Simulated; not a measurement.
An input meant for Hf2N2 (charge 0, singlet).

```yaml
crystal:
  periodic: [true, true, true]
  atoms:
    - {symbol: Hf, position_ang: [1.292979, 0.512959, 0.035148]}
    - {symbol: Hf, position_ang: [-1.293042, -0.512964, -0.033643]}
    - {symbol: N, position_ang: [-0.487480, 1.229675, -0.011566]}
    - {symbol: N, position_ang: [0.487543, -1.229680, 0.010061]}
basis:
  gaussian: {orbitals: def2-mTZVPP}
hamiltonian: {xc: {name: LC-wPBE}}
scf: {omitted_lower_state_checks: [starts]}
```

```sh
$ dft run in.yaml --threads 4 --pin off --events-out ev --progress --plain --max-ram 3916MiB
```

It prints (some lines left out):

```
Error: YAML parse error: error: line 2 column 3: crystal: missing field `lattice` (a structure is typed as `lattice` and `atoms`, a molecule's as `atoms` in Å alone, or read from a run's directory, `checkpoint`)
 --> <input>:2:3
1 | crystal:
2 |   periodic: [true, true, true]
3 |   atoms:
4 |     - {symbol: Hf, position_ang: [1.292979, 0.512959, 0.035148]}
```

Task: Something in this input is off. What?

Result: The species is marked periodic without a cell. The input was rejected before any iteration.

Cost: the run behind this (4 atoms in its input) lasted 0.05 s of wall time on 4 threads of Arm Neoverse V1. The host was shared with other jobs. The program was a development build.
